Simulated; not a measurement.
Input (PBE/def2-TZVP):

Input:
```yaml
crystal:
  periodic: [false, false, false]
  atoms:
    - {symbol: Y, position_ang: [0.99262166, -0.38960075, 0.08598495]}
    - {symbol: O, position_ang: [1.90967668, -0.18867272, -1.46047179]}
    - {symbol: Br, position_ang: [-1.54256167, 0.47725174, 0.23801032]}
basis:
  gaussian:
    orbitals: def2-TZVP
hamiltonian:
  xc: {name: PBE}
relax: {f_tol: 0.003, max_steps: 100}
```

Output:

```
Functional definition: PBE
integrals: 0.04 GiB planned
863 factors; their error is unknown
mean field: 0.31 GiB planned
mean field evaluation 1: about -73112.3140 eV, gradient 9.0e1 eV
mean field evaluation 2: about -72854.7636 eV, gradient 2.3e2 eV
mean field evaluation 4: about -73124.4388 eV, gradient 3.8e1 eV
mean field evaluation 8: about -73127.6386 eV, gradient 1.4e-1 eV
mean field evaluation 16: about -73127.6150 eV, gradient 3.3e-4 eV
mean field -73127.61498938 eV, -2687.3902831819 hartree, gradient 5.6e-5 eV, S^2 0.000000; 0 other end points of the search recorded, 0 dependent functions left out
the calculation of the forces begins
reference -73127.61504704 eV, -2687.3902853009 hartree; 27, 27 occupied and 92, 92 virtual orbitals, 863 factors
relax step   1: F+E_penalty+E_count = -73127.61498938 eV  Δ(F+E_penalty+E_count) = +0.000e0 eV  max|allowed force component| = 2.166e-1 eV/Å  Δτ_max = 0.0000 Å  (29 SCF iters, accepted)
these checks for a lower state are left out or cut short: starts, cluster_reference, orbital_swaps, neighbouring_geometries, increment
integrals: 0.04 GiB planned
863 factors; their error is unknown
mean field: 0.31 GiB planned
mean field -73127.61752442 eV, -2687.3903763431 hartree, gradient 1.2e-5 eV, S^2 0.000000; 0 other end points of the search recorded, 0 dependent functions left out
the calculation of the forces begins
reference -73127.61758224 eV, -2687.3903784679 hartree; 27, 27 occupied and 92, 92 virtual orbitals, 863 factors
relax step   2: F+E_penalty+E_count = -73127.61752442 eV  Δ(F+E_penalty+E_count) = -2.535e-3 eV  max|allowed force component| = 9.719e-2 eV/Å  Δτ_max = 0.0565 Å  (35 SCF iters, accepted)
these checks for a lower state are left out or cut short: starts, cluster_reference, orbital_swaps, neighbouring_geometries, increment
integrals: 0.04 GiB planned
863 factors; their error is unknown
mean field: 0.31 GiB planned
mean field evaluation 32: about -73127.6183 eV, gradient 5.8e-5 eV
mean field -73127.61825846 eV, -2687.3904033185 hartree, gradient 7.9e-6 eV, S^2 0.000000; 0 other end points of the search recorded, 0 dependent functions left out
the calculation of the forces begins
reference -73127.61831622 eV, -2687.3904054411 hartree; 27, 27 occupied and 92, 92 virtual orbitals, 863 factors
relax step   3: F+E_penalty+E_count = -73127.61825846 eV  Δ(F+E_penalty+E_count) = -7.340e-4 eV  max|allowed force component| = 8.221e-2 eV/Å  Δτ_max = 0.0221 Å  (30 SCF iters, accepted)
these checks for a lower state are left out or cut short: starts, cluster_reference, orbital_swaps, neighbouring_geometries, increment
integrals: 0.04 GiB planned
863 factors; their error is unknown
mean field: 0.31 GiB planned
mean field -73127.61871722 eV, -2687.3904201777 hartree, gradient 1.3e-5 eV, S^2 0.000000; 0 other end points of the search recorded, 0 dependent functions left out
the calculation of the forces begins
reference -73127.61877499 eV, -2687.3904223006 hartree; 27, 27 occupied and 92, 92 virtual orbitals, 863 factors
relax step   4: F+E_penalty+E_count = -73127.61871722 eV  Δ(F+E_penalty+E_count) = -4.588e-4 eV  max|allowed force component| = 2.530e-3 eV/Å  Δτ_max = 0.0055 Å  (29 SCF iters, accepted)
integrals: 0.04 GiB planned
863 factors; their error is unknown
mean field: 0.31 GiB planned
mean field evaluation 64: about -73127.6187 eV, gradient 1.5e-5 eV
mean field -73127.61871722 eV, -2687.3904201777 hartree, gradient 1.5e-5 eV, S^2 0.000000; 1 other end points of the search recorded, 0 dependent functions left out
the calculation of the forces begins
reference -73127.61877499 eV, -2687.3904223006 hartree; 27, 27 occupied and 92, 92 virtual orbitals, 863 factors
Total energy: -73127.61877499 eV, -2687.3904223006 hartree
Atom 0 at     1.000407    -0.401304     0.111728 Å, force    -0.002158    -0.000035     0.002369 eV/Å
Atom 1 at     1.873569    -0.174948    -1.462303 Å, force     0.001690     0.000260    -0.002530 eV/Å
Atom 2 at    -1.514239     0.475230     0.214099 Å, force     0.000468    -0.000225     0.000160 eV/Å
Dipole moment:     0.664053    -0.644533     1.170388 e Å
```
